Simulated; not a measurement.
Reactions of `BB(C)Cl`.

Calculated with an electronic-structure code (gas phase, PBE0-D4/def2-TZVP geometries, no zero-point term in ΔE). CBS: MP2 limit from def2 TZ/QZ plus the TZ coupled-cluster correction, frozen cores. This one scheme is used for every species. Triplets are unrestricted, without spin–orbit coupling. For Br, Ge outer-core shells are correlated without core-valence functions, which leaves a few kJ/mol of doubt a bond. Scalar relativity is left out up to krypton. One conformer a species, not always the lowest. Close contacts that the SMILES don't draw, and that count in the energies: H···Al 1.99 Å in `B[NH][AlH][Cl]`.

(1) Order these by ΔE at CCSD(T)/CBS, lowest first. (Best estimate.)
A. `BB(C)Cl` + `[SiH3]N[SiH3]` → `CB(Cl)N([SiH3])[SiH3]` + BH₃
B. `BB(C)Cl` → `BBCl` + `[CH2]` (triplet)
C. `BB(C)Cl` + H₂ → `BBC` + HCl
D. `BB(C)Cl` + `FC1C=C1` → `BC1=CC1F` + `CBCl`
E. `BB(C)Cl` + `O[SiH3]` → `CB(Cl)O[SiH3]` + BH₃
F. `BB(C)Cl` + `C[NH][GeH3]` → `BC[NH][GeH3]` + `CBCl`
G. `BB(C)Cl` + `[NH2][AlH][Cl]` → `B[NH][AlH][Cl]` + `CBCl`
H. `BB(C)Cl` + `CBr` → `CB(Cl)CBr` + BH₃

Largest T1 diagnostic: 0.013, for `BC1=CC1F`.

## Answers

(1) E (-1.56 eV), G (-1.40 eV), A (-1.26 eV), D (-0.56 eV), H (-0.21 eV), F (-0.07 eV), C (+0.82 eV), B (+5.06 eV).

Wall-clock times of runs on species here: PBE0-D4/def2-TZVP vibrational analysis (20 runs), 0.15 s to 5.3 min each. They ran on 2 to 4 threads of various AMD EPYC, Arm Neoverse and Intel Xeon processors (where recorded), plus one NVIDIA H100 GPU for one of the runs. Some shared hosts and GPUs; development build.
